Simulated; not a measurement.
Species: CH₂NO, SMILES `[NH2+]=C=O` with one electron removed (charge 2, multiplicity 2), formula CH₂NO.

Q: How many basis functions does frozen-core CCSD(T)/cc-pVTZ // M06-2X/def2-TZVP use, how many core orbitals are frozen, and how many electrons are correlated?

A: 118 basis functions and 3 frozen orbitals, which leaves 15 correlated electrons. Core time is roughly tens of seconds on shared cores.
